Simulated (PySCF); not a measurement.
**Frontier orbitals and the lowest excitations**

Compound: C₃H₈OSSi₂.
SMILES with atom numbers: `[CH:1]#[C:2][Si@@H:3]([O:4][SiH3:5])[S:6][CH3:7]` (hydrogens: H8 on C1; H9 on Si3; H10, H11, H12 on Si5; H13, H14, H15 on C7)

Cartesian coordinates in Å at the GFN2-xTB level; atoms count from 1:
```
atom  x, y, z in Å
C1     0.3008    2.7130    0.7721
C2     0.1365    1.5218    0.7543
Si3   -0.0278   -0.3196    0.6389
O4    -1.5626   -0.7355    0.3978
Si5   -2.9301   -0.9974   -0.4432
S6     1.1415   -0.9732   -1.0371
C7     2.7529   -0.2903   -0.5321
H8     0.4261    3.7576    0.8001
H9     0.3903   -0.9898    1.8624
H10   -3.9011   -1.2792    0.6098
H11   -3.2393    0.2240   -1.1817
H12   -2.6893   -2.1327   -1.3279
H13    3.0953   -0.7893    0.3693
H14    2.6562    0.7772   -0.3596
H15    3.4461   -0.4787   -1.3450
```

Method used: PySCF 2.14.0, density-fitted response routines, TDDFT PBE0/def2-SVPD, vertical, gas phase, core orbitals frozen in the response.

Frontier orbitals with the atoms that hold most of them (Löwdin shares over 4%, at most four atoms; ? is withheld):

| orbital | ε (eV) | atoms |
| --- | --- | --- |
| LUMO+2 | 0.33 | Si5 26%, S6 14%, C2 11%, C1 10% |
| LUMO+1 | -0.21 | C1 27%, C2 26%, Si3 16%, S6 11% |
| LUMO | -0.73 | Si3 19%, C1 18%, C2 18%, S6 13% |
| HOMO | ? | ? |
| HOMO-1 | -8.20 | ? |
| HOMO-2 | -8.58 | C2 41%, C1 40%, O4 6% |
| HOMO-3 | -8.80 | C2 24%, C1 21%, O4 14%, S6 10% |

Problem. Which atoms hold the HOMO, and with what shares?

Solution. S6 (bonded to C and Si) 72%; C7 (bonded to S and 3 H) 11%; Si3 (bonded to C, O, S and H) 8%.

Problem. Which atoms hold the HOMO-1, and with what shares?

Solution. S6 (bonded to C and Si) 30%; C1 (bonded to C and H) 18%; C2 (bonded to C and Si) 18%; Si3 (bonded to C, O, S and H) 10%. By element: carbon 36% or more, sulfur 30%, silicon 10% or more.

Problem. What is the HOMO energy, and the HOMO–LUMO gap?

Solution. ε(HOMO) = -6.91 eV; the gap is 6.18 eV (0.2272 hartree).

Problem. The HOMO–LUMO gap is 6.18 eV. Where does the response calculation put the lowest singlet, and from which orbitals?

Solution. S1 is at 4.90 eV (f = 0.0025), 1.29 eV below the gap, made of HOMO→LUMO (96%). Without the coupling terms of the response equations the lowest excitation would equal the gap.

Problem. Give energy, strength and leading configuration of S1, S2 and S6, and follow the Löwdin shares of the leading atoms from the occupied to the empty orbital.

Solution. 
- S1 (4.90 eV, f 0.0025), HOMO→LUMO (96%): S6 72% → 13%, C7 11% → at most 14%, Si3 8% → 19%, C1 at most 4% → 18%
- S2 (5.54 eV, f 0.018), HOMO→LUMO+1 (95%): S6 72% → 11%, C7 11% → at most 11%, C1 at most 4% → 27%, C2 at most 4% → 26%
- S6 (6.41 eV, f 0.0047), HOMO-2→LUMO+1 (74%): C2 41% → 26%, C1 40% → 27%

One conformer stands for the species.

Run time: the TDDFT PBE0/def2-SVPD run behind this (15 atoms in its input) needed 41 s on one thread (processor not recorded).
